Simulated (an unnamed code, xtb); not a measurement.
Final energies of C2H9NSi (drawn as C[C@H](N)[SiH3]), multiplicity 1 in kcal/mol relative to the start "torsions set: H5-C1-C2-Si4 = -60 deg, Si4-C2-N3-H9 = 120 deg, N3-C2-Si4-H11 = 60 deg", each level at its own relaxed geometry (xtb for GFN2-xTB, else the unnamed code in def2-TZVP; the unnamed code runs restricted). These are local relaxations, not a global search.

The structure taken as zero, at PBE0/def2-TZVP:

```xyz
13

C     -0.9763    -1.0631     0.0146
C     -0.0930     0.0914     0.4794
N     -0.6836     1.4194     0.3347
Si     1.5925     0.1373    -0.3809
H     -1.1852    -0.9940    -1.0578
H     -1.9379    -1.0492     0.5391
H     -0.5089    -2.0343     0.2004
H      0.1264    -0.0454     1.5461
H     -1.5542     1.4862     0.8510
H     -0.9041     1.6071    -0.6366
H      2.5100     1.0889     0.2955
H      2.2164    -1.2156    -0.3911
H      1.3978     0.5713    -1.7943
```
Charge 0, spin multiplicity 1.

```json
[
 {"start": "torsions set: H5-C1-C2-Si4 = -60 deg, Si4-C2-N3-H9 = 120 deg, N3-C2-Si4-H11 = 60 deg", "ends at PBE0 as": "same bonds (C1)", "GFN2-xTB": "0.0", "PBE": "0.0", "PBE0": "0.0"},
 {"start": "torsions set: H5-C1-C2-Si4 = 60 deg, Si4-C2-N3-H9 = 60 deg, N3-C2-Si4-H11 = 180 deg", "ends at PBE0 as": "same bonds (C1); against the zero: another conformation, C–C–N–H torsions 64/178° against 58/60°", "GFN2-xTB": "1.0", "PBE": "0.0", "PBE0": "0.3"}
]
```
